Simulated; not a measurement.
Calculated with an electronic-structure code (gas phase, PBE0-D4/def2-TZVP geometries, no zero-point term in ΔE). CCSD(T)/CBS adds triple-zeta CCSD(T) − MP2 to the extrapolated MP2 energy (def2 sets, frozen cores). This one scheme is used for every species. DFT in def2-TZVPP.

Consider the hydrogenolysis of a C–F bond: `CC(F)([SiH3])Cl` + H₂ → `CC([SiH3])Cl` + H–F.

(1) Is it downhill or uphill in electronic energy at CCSD(T)/CBS, and by how much? (An estimate is asked.)

(2) What do these levels give: LDA (SPW92), PBE-D4, revPBE-D4, PBE0-D4, r2SCAN0-D4, B2PLYP, PBE, r2SCAN, PBE0, HF/def2-SVP, HF/def2-TZVPP, MP2/def2-QZVPP? (Best estimate.)

Largest T1 diagnostic among the species: 0.011.

Results:

(1) The program gave: Downhill: ΔE = -102.5 kJ/mol.

(2) Computed: LDA (SPW92) -80.2, PBE-D4 -84.6, revPBE-D4 -84.0, PBE0-D4 -95.9, r2SCAN0-D4 -93.5, B2PLYP -95.5, PBE -86.2, r2SCAN -82.7, PBE0 -97.3, HF/def2-SVP -99.6, HF/def2-TZVPP -106.1, MP2/def2-QZVPP -107.7 kJ/mol.

From r2SCAN to r2SCAN0 (25 % exact exchange), in def2-TZVPP and without D4, ΔE moves by −11.3 kJ/mol. At CCSD(T), def2-SVP lies +16.7 kJ/mol from the extrapolated value and def2-TZVPP +2.1 kJ/mol.

Wall times of runs on species here (2 to 11 atoms): CCSD(T)/def2-QZVPP single point (2 runs), 0.15 to 0.75 s each on 2 threads; PBE0-D4/def2-TZVP vibrational analysis (4 runs), 0.15 s to 2.9 min each on 2 to 4 threads. They ran on Arm Neoverse V1 or Arm Neoverse V2 (where recorded). Some hosts were shared with other jobs. The program was a development build.
